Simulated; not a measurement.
Cl₄Fe, charge -2, singlet, at a GFN2-xTB geometry of the parent state (such geometries of metal compounds can be far from the true shape) (a state made from the parent by changing its charge) (a gas-phase anion, which may not be bound at this level); CAM-B3LYP/def2-SVP.

The input:
Input:
```yaml
crystal:
  periodic: [false, false, false]
  atoms:
    - {symbol: Fe, position_ang: [-0.00000000, -0.00000000, -0.00000000]}
    - {symbol: Cl, position_ang: [1.71855113, -0.56358205, -1.20848796]}
    - {symbol: Cl, position_ang: [0.65566275, 0.46239914, 2.02182572]}
    - {symbol: Cl, position_ang: [-0.95592471, 1.74942799, -0.87016982]}
    - {symbol: Cl, position_ang: [-1.41828916, -1.64824508, 0.05683206]}
basis:
  gaussian:
    orbitals: def2-SVP
hamiltonian:
  xc: cam_b3lyp
total_charge: -2
```

What the program printed (banner, timings and long lists left out):

```
Functional definition: CAM-B3LYP
983 factors; integrals over basis functions are off by at most 5.2e-4 eV
253 factors; integrals over basis functions are off by at most 5.4e-6 eV
mean field evaluation 1: about -84460.6976 eV, gradient 3.3e1 eV
mean field evaluation 2: about -84451.1667 eV, gradient 8.4e1 eV
mean field evaluation 4: about -84462.7936 eV, gradient 1.5e0 eV
mean field evaluation 8: about -84462.9146 eV, gradient 9.8e-2 eV
mean field evaluation 16: about -84462.9146 eV, gradient 6.6e-5 eV
mean field evaluation 32: about -84463.5392 eV, gradient 3.3e-5 eV
mean field evaluation 64: about -84463.5392 eV, gradient 8.7e-4 eV
mean field evaluation 96: about -84463.5333 eV, gradient 2.2e-1 eV
mean field -84463.53922326 eV, -3103.9778150117 hartree, gradient 5.3e-6 eV, S^2 0.000000; 8 other end points of the search recorded, 0 dependent functions left out
reference -84463.53935993 eV, -3103.9778200341 hartree; 48, 48 occupied and 55, 55 virtual orbitals, 983 factors
Total energy: -84463.53935993 eV, -3103.9778200341 hartree
```
